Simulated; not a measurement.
A structure relaxed at B3LYP-D4/def2-SVP, charge 0, singlet:

```xyz
5

Hg    0.000    0.001    0.002
C    -1.555   -1.056    0.766
N    -2.447   -1.661    1.198
C     1.555    1.057   -0.764
N     2.446    1.660   -1.203
```

(1) Give its formula, name or SMILES and point group.

(2) Summarise the bond lengths by kind (pairs closer than 1.2 times the sum of covalent radii, bridged metal pairs left out).

Answers

(1) Hg(CN)2 (HgC₂N₂). Point group D∞h (tolerance 0.1 Å).

(2) 2 × C–Hg 2.03 Å; 2 × C–N 1.16 Å. The metal has 2 neighbours: C 2.03 Å, C 2.03 Å.

In the def2 sets Hg takes a core potential; there is no spin–orbit coupling.

Timing: the B3LYP-D4/def2-SVP relaxation behind this (5 atoms in its input) took 6.5 s of wall time on 4 threads of Intel Xeon Platinum 8259CL. The host was shared with other jobs. The program was a development build.
